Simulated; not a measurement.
Starting geometry of a relaxation: Al2(mu-H)2(OH)4 (intended: two bridging H and four terminal OH), reference geometry (rough xTB geometry).

```xyz
12

Al     1.2679    -0.0935    -0.0242
Al    -1.2729     0.0927     0.0364
H     -0.0783     1.2385     0.0393
O      2.0277     0.0021     1.4215
H      2.4060     0.0825     2.2836
O      1.9358     0.0074    -1.5150
H      2.2109     0.0128    -2.4172
H      0.0738    -1.2366     0.0042
O     -1.9765    -0.0471     1.5064
H     -2.2604    -0.1135     2.4047
O     -2.0033     0.0336    -1.4270
H     -2.3309     0.0210    -2.3128
```
Charge 0, spin multiplicity 1.

Calculation: PBE0/def2-TZVP, restricted as run.

After 16 energy evaluations the energy has fallen by 55.3 kJ/mol and the intended bonding is kept. The nearly linear Al–O–H groups bend, and the two uneven hydride bridges become symmetric as their longer sides shorten: Al1–H3 (1.89 → 1.74 Å), Al2–H8 (1.89 → 1.74 Å). The end point (D2): minimum.

Final geometry:
```xyz
12

Al     1.2868     0.0086    -0.0307
Al    -1.2868    -0.0122     0.0312
H     -0.0092     1.1722     0.0134
O      2.1556     0.0726     1.4140
H      1.9064     0.5628     2.1932
O      2.0826    -0.0442    -1.5174
H      1.7929    -0.5278    -2.2866
H      0.0093    -1.1752    -0.0090
O     -2.0871    -0.1064     1.5134
H     -1.7904    -0.5973     2.2753
O     -2.1511     0.0663    -1.4156
H     -1.9091     0.5805    -2.1814
```

Another start of this set ends 79.3 kJ/mol lower at this level (bonds 1 Al–Al, 3 Al–H, 5 Al–O, 4 H–O; C1). Bonds are judged by distance (1.2 times the sum of covalent radii, 1.32 for bridging hydrogen, 1.5 where pieces are held stiffly; atoms across a flat four-ring of two O, N, S or halogen bridges, and doubly bridged s-block atoms, are not joined).
